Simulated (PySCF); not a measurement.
Rn: excitation energy

Rn [Rn] (1S) → Rn [Xe] 4f14 5d10 6s2 6p5 7s1 (3P), as a difference of total energies. Computed with PySCF 2.14 in aug-cc-pVTZ-PP with ECP60MDF (6s5p4d2f, 55 functions), with a scalar-relativistic core potential. Correlated levels: valence: 5s2 5p6 5d10 frozen. The calculations carry no spin-orbit coupling.

```tsv
method	excitation energy (eV)
UHF	7.476
MP2 (valence)	7.815
SCS-MP2 (valence)	7.865
CCSD (valence)	7.740
CCSD(T) (valence)	7.741
```

How much does correlation contribute at CCSD(T) (valence)?

7.741 − (7.476) = 0.265 eV, measured against UHF.

The promoted electron is Rydberg-like, and one or two diffuse shells describe it only roughly, which tends to raise the upper state.
